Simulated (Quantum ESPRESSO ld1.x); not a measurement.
Results of a calculation; reference values are marked as such.
At+, 84 electrons, occupied as [Hg] 6p3 6d1 (not the ground configuration).

Level of theory: Dirac Kohn-Sham, revPBE, spin-unpolarised, spherical densities, point nucleus; open shells fill j = l - 1/2 first (ld1.x of Quantum ESPRESSO 7.5).

Energy parts (eV):
total: -623886
kinetic: 736951
electron-nucleus: -1586902
Hartree: 237377
exchange-correlation: -11313

Orbitals (lengths in bohr, moments of r in powers of bohr; r(max) is where P^2 peaks):
orbital  occ.  eigenvalue (eV)    r(max)       <r^4>
1s1/2       2         -95772.2  0.009288   2.948e-07
2s1/2       2         -17354.8   0.05452  0.00004160
2p1/2       2         -16685.5   0.03964  0.00002434
2p3/2       4         -14084.9   0.04771  0.00004102
3s1/2       2         -4242.31    0.1535    0.001493
3p1/2       2         -3940.16    0.1428    0.001286
3p3/2       4         -3353.86    0.1590    0.001886
3d3/2       4         -2863.99    0.1231    0.001222
3d5/2       6         -2740.75    0.1275    0.001368
4s1/2       2         -1007.92    0.3439     0.03191
4p1/2       2         -875.493    0.3409     0.03330
4p3/2       4         -729.093    0.3733     0.04773
4d3/2       4         -515.040    0.3632     0.05335
4d5/2       6         -487.749    0.3729     0.05923
4f5/2       6         -208.854    0.3255     0.07886
4f7/2       8         -202.360    0.3299     0.08331
5s1/2       2         -197.302    0.7371      0.6927
5p1/2       2         -150.072    0.7678      0.8972
5p3/2       4         -120.286    0.8422       1.330
5d3/2       4         -53.2415    0.9499       3.084
5d5/2       6         -49.3161    0.9776       3.531
5f5/2       0          -1.5441     8.315       15510
5f7/2       0          -1.5417     8.333       15640
6s1/2       2         -29.9018     1.700       24.51
6p1/2       2         -18.8586     1.933       48.51
6p3/2       1         -15.3090     2.166       77.89
6d3/2       1          -4.8270     3.448       822.6
6d5/2       0          -4.6482     3.588       937.8
7s1/2       0          -6.3610     4.396        1084

The highest occupied level is 6d3/2 at -4.827 eV. The configuration is held as typed, so some empty levels lie below it. The density falls to 0.001 e/bohr^3 at r = 4.67 bohr. Summed over all electrons, <r^2> = 76.23 bohr^2, which gives a Langevin (diamagnetic) susceptibility term of -60.4 x 10^-6 cm^3/mol.

Time and hardware: the calculation behind this took 1.9 s on one thread (processor not recorded).
